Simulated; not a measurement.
Fractional charge and spin in the 6p shell of radon: the spin-up occupation runs from 2 to 3 and the spin-down occupation from 2 to 3; the fullest corner is Rn, [Hg] 6p(up 3, down 3). Method: scalar-relativistic Kohn-Sham, SCAN, spin-polarised, spherical densities, finite nucleus; meta-GGA in the generalised Kohn-Sham scheme; Fermi nuclear charge, rms radius of each element as measured or else 0.836 A^(1/3) + 0.57 fm; computed with a radial shooting solver on a logarithmic mesh with Libxc functionals. Energy (eV) minus the two flat planes that join the four corners (they meet along the diagonal where the two added fractions sum to one electron); zero is where a piecewise linear energy would lie.

| down \ up | 2 | 2.25 | 2.5 | 2.75 | 3 |
|---|---|---|---|---|---|
| 2 | 0.000 | -0.807 | -1.070 | -0.801 | 0.000 |
| 2.25 | -0.807 | -1.003 | -0.675 | 0.179 | -0.725 |
| 2.5 | -1.070 | -0.675 | 0.240 | -0.611 | -0.966 |
| 2.75 | -0.801 | 0.179 | -0.611 | -0.910 | -0.715 |
| 3 | 0.000 | -0.725 | -0.966 | -0.715 | 0.000 |

Corners above the fullest one (they belong to Rn+ and the next ion): (up 3, down 2) 11.863 eV, (up 2, down 3) 11.863 eV, (up 2, down 2) 32.822 eV. With half an added electron in each spin the energy lies 0.240 eV from the planes, and with half an added electron in spin up alone -1.070 eV. The planes are only a guide here: the flat-plane condition holds for ground states with one frontier orbital, while this shell is degenerate and averaged over m.

Cost: 15 timed runs behind this took 0.31 to 0.45 s of wall time each (median 0.39 s), on one thread (processor not recorded).
